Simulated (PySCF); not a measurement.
**Structure revision by computed shifts**

A compound C6H10OSi gives the data below (simulated from a calculation) and was assigned the structure `COC1=CC(C)=C[SiH2]1`.

¹³C{¹H} NMR (computed): δ 166.6 (C), 142.5 (CH), 139.6 (CH), 131.4 (CH), 127.4 (CH2), 100.3 (CH2).

¹H NMR (400 MHz, computed): δ 8.16 (m, 1H), 6.25 (m, 1H), 5.86 (d, 1H), 5.52 (m, 1H), 5.51 (m, 1H), 5.03 (s, 3H), 4.60 (br s, 1H), 4.36 (br s, 1H).

Non-relativistic Hamiltonian, equivalent nuclei averaged, a single conformation, no solvent. Shielding tensors at PBE0/pcSseg-1 (GIAO); geometry from GFN2-xTB; PySCF 2.14.0 with density-fitted response routines.

Referencing at the same level of theory: ¹H, ¹³C vs TMS.

Task: Compare with the shifts computed for the proposed structure, pairing carbons in order of shift.

Result: Numbering as in the mapped SMILES `[CH3:1][O:2][C:3]1=[CH:4][C:5]([CH3:6])=[CH:7][SiH2:8]1`. Each H is labelled by its parent atom.

```json
{"atom": "C3", "computed for proposal": "183.0", "given list": "166.6", "difference": "+16.4"}
{"atom": "C5", "computed for proposal": "168.2", "given list": "142.5", "difference": "+25.7"}
{"atom": "C4", "computed for proposal": "117.8", "given list": "139.6", "difference": "-21.8"}
{"atom": "C7", "computed for proposal": "108.0", "given list": "131.4", "difference": "-23.4"}
{"atom": "C1", "computed for proposal": "58.1", "given list": "127.4", "difference": "-69.3"}
{"atom": "C6", "computed for proposal": "26.3", "given list": "100.3", "difference": "-74.0"}
```

The rms difference is 45.2 ppm and the largest -74.0 ppm at C6 (allylic methyl carbon). The carbon types in order of shift don't match either: C, C, CH, CH, CH3, CH3 for the proposal against C, CH, CH, CH, CH2, CH2 in the data. The proposal doesn't fit.

Task: Which isomer fits?

Result: `C=C/C=C\C(=C)O[SiH3]`.

1. Carbon types of the structure: 1 × C, 3 × CH, 2 × CH2, leaving 3 H on heteroatoms.
2. δC 166.6: alkene carbon bearing oxygen; an sp2 carbon further deshielded by the attached heteroatom.
3. δC 142.5, 139.6, 131.4: alkene CH; as expected for a trigonal carbon in a double bond.
4. δC 127.4: terminal =CH2 carbon; an sp2 carbon of a C=C bond.
5. δC 100.3: β carbon of an enol-ether or enamine type C=C; the O or N lone pair pushes π density onto this β carbon and shields it.

This is the structure that produced the data.

Shifts are as computed. Against solution values, carbons near 30 ppm lie about +3 ppm off and those near 130 ppm about +5 ppm. Of 1211 compounds with measured shifts, 218 miss one by over three times the rms of a fit or turn the order of signals round; such compounds aren't used in these exercises. Multiplicities follow the n + 1 count of equivalent neighbours, as no J values were calculated; m marks all less simple cases, F and P coupling included.

Of two timed runs behind this (PBE0/pcSseg-1 NMR shielding; inputs of 18 atoms), the shorter took 23 s of wall time and the longer 94 s, on one thread of AMD EPYC or AMD EPYC 9R14. The hosts were shared, so the times are rough.
